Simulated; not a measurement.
Basis sets compared for trans-OsMe2(PF3)4 (C2H6F12OsP4). The state is a singlet with charge 0. Geometry r2SCAN-D4/def2-SVP. The program on 2 threads of AMD EPYC 7R13 on a shared host and a share (18 GiB) of an NVIDIA H100 80GB HBM3; times are rough, and most runs start from earlier orbitals.

```xyz
25

C    -0.4863   -1.2984   -1.7945
C     0.4941    1.3171    1.7769
F    -1.9540    2.6367    0.0374
F    -1.5720    2.0018   -2.2364
F     0.1594    3.1202   -1.0180
F     1.0603   -3.1019    0.8741
F     0.3211   -1.7937    2.7339
F     2.4613   -1.3520    1.7121
F     1.8504    0.9632   -2.5407
F     2.7762   -0.9800   -1.4541
F     3.1234    1.1976   -0.5276
F    -2.6992   -0.2622    2.0383
F    -2.2949   -2.2314    0.7437
F    -3.2659   -0.2778   -0.2869
Os   -0.0017   -0.0026    0.0012
P    -0.8452    1.9060   -0.8293
P     0.9464   -1.5750    1.2929
P     1.9332    0.3144   -1.0944
P    -2.0451   -0.6681    0.6499
H     0.0475   -0.9713   -2.7003
H    -1.5558   -1.2618   -2.0546
H    -0.2212   -2.3497   -1.6100
H     1.4367    1.0186    2.2617
H    -0.3013    1.2795    2.5356
H     0.6327    2.3709    1.4890
```

In the def2 sets Os takes a core potential; there is no spin–orbit coupling. Single mean-field runs in def2-TZVP are fitted with def2-universal-jkfit. Another isomer (singlet) lies 0.62 eV lower at PBE0-D4/def2-TZVP; other spin states weren't run for this one.

Binding counts from free atoms (C triplet, F doublet, Os quintet, P quartet, H doublet) in the same basis, without a counterpoise term.

```json
{"level": "PBE-D4/def2-SVP", "functions": "330", "energy (Eh)": "-2731.3315", "HOMO (eV)": "-6.17", "LUMO (eV)": "-1.91", "binding per atom (eV)": "4.16", "wall time": "6.5 s"}
{"level": "PBE0-D4/def2-SVP", "functions": "330", "energy (Eh)": "-2731.3678", "HOMO (eV)": "-7.40", "LUMO (eV)": "-1.04", "binding per atom (eV)": "3.95", "wall time": "7.5 s"}
```

Task: Estimate the rows for PBE-D4/def2-TZVP (with forces), PBE0-D4/def2-TZVP.

Result: 
| level | functions | energy (Eh) | HOMO (eV) | LUMO (eV) | binding per atom (eV) | wall time |
| --- | --- | --- | --- | --- | --- | --- |
| PBE-D4/def2-TZVP (with forces) | 658 | -2733.5127 | -6.39 | -2.03 | 4.23 | 8.5 s |
| PBE0-D4/def2-TZVP | 658 | -2733.5456 | -7.52 | -1.09 | 4.06 | 6 s |
